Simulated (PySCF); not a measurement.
C3H2O, SMILES C=C=C=O. Atoms are numbered in the order given.

```xyz
6

C     -0.1019     1.8405     0.0000
C      0.2804     0.5657     0.0000
C     -0.0054    -0.7045     0.0000
O     -0.0639    -1.8770     0.0000
H      0.6321     2.6587     0.0000
H     -1.1597     2.1466     0.0000
```

The structure is a stationary point at r2SCAN-D4/def2-SVP.

All values below come from PBE0/def2-TZVPD in PySCF.

Mulliken values depend strongly on the basis, most of all with diffuse functions as here. ESP charges are fitted to the potential on shells at 1.4 to 2.0 van der Waals radii. Atomic charges (e):

| atom | IAO | meta-Löwdin | ESP fit | Mulliken |
|---|---|---|---|---|
| C1 | -0.20 | -0.14 | … | -0.43 |
| C2 | -0.26 | -0.25 | -0.41 | -0.08 |
| C3 | 0.41 | 0.39 | 0.52 | 0.38 |
| O4 | -0.29 | -0.28 | … | -0.29 |
| H5 | 0.17 | 0.14 | … | 0.22 |
| H6 | 0.16 | 0.14 | … | 0.20 |

Fill in the missing entries. (An estimate is asked for; the answer gives what the named calculation found.)


- C1, ESP fit: -0.05
- O4, ESP fit: -0.32
- H5, ESP fit: 0.14
- H6, ESP fit: 0.12
